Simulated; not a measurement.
Reactions of C₃H₉Ga (`C[CH2][GaH][CH3]`).

Isolated molecules relaxed with PBE0-D4/def2-TZVP; ΔE leaves out vibrations. CCSD(T)/CBS adds triple-zeta CCSD(T) − MP2 to the extrapolated MP2 energy (def2 sets, frozen cores). This one scheme is used for every species. DFT in def2-TZVPP. Triplets are unrestricted, without spin–orbit coupling. Elements past krypton have def2 core potentials. For Br, Ga, Ge, Se, Zr outer-core shells are correlated without core-valence functions, which leaves a few kJ/mol of doubt a bond. Scalar relativity is left out up to krypton. Each species was taken in one conformer, which may not be the lowest.

| reaction | B2PLYP (kcal/mol) | CCSD/CBS(def2) (kcal/mol) |
| --- | --- | --- |
| `C[CH2][GaH][CH3]` → `C[CH](C)[GaH2]` | 10.6 | 10.5 |
| `C[CH2][GaH][CH3]` + H–F → `[CH3][GaH][CH2]F` + CH₄ | 9.3 | 12.8 |
| `C[CH2][GaH][CH3]` + `[OH][GeH3]` → `CC[O][GeH3]` + `[CH3][GaH2]` | 13.6 | 15.4 |
| `C[CH2][GaH][CH3]` + H₂Se → `C[CH2][GaH][SeH]` + CH₄ | -33.9 | -33.3 |
| `C[CH2][GaH][CH3]` + `[OH][Zr]([F])([F])[Br]` → `C[O][Zr]([F])([F])[Br]` + `[CH3][GaH][CH3]` | 4.9 | 7.2 |
| `C[CH2][GaH][CH3]` → `[CH3][GaH2]` + `C=C` | 28.3 | 31.0 |
| `C[CH2][GaH][CH3]` + NH₃ → `[CH3][GaH][NH2]` + `CC` | -19.5 | -18.2 |
| `C[CH2][GaH][CH3]` + NH₃ → `C[CH2][GaH][NH2]` + CH₄ | -17.7 | -17.0 |
| `C[CH2][GaH][CH3]` → `[CH2]` (triplet) + `[CH3][GaH][CH3]` | 98.2 | 98.4 |
| `C[CH2][GaH][CH3]` + CH₃NH₂ → `C[NH][GaH][CH3]` + `CC` | -19.6 | -18.5 |

(1) Give the CCSD(T)/CBS values in the same order. (Best estimate.)

Largest T1 diagnostic: 0.015, for `[OH][Zr]([F])([F])[Br]`.

## Answers

(1) Computed: 10.5, 13.3, 15.7, -33.6, 7.1, 31.4, -18.0, -17.1, 101.1, -18.7 kcal/mol.

Wall-clock times of runs on species here (2 to 13 atoms): PBE0-D4/def2-TZVPP single point (21 runs), 0.15 to 10 s each on 2 to 4 threads; PBE0-D4/def2-TZVP vibrational analysis (19 runs), 1.2 s to 2.9 min each on 2 to 4 threads, plus one NVIDIA H100 GPU for one of the runs. They ran on various AMD EPYC, Arm Neoverse and Intel Xeon processors (where recorded). Some hosts and some GPUs were shared with other jobs. The program was a development build.
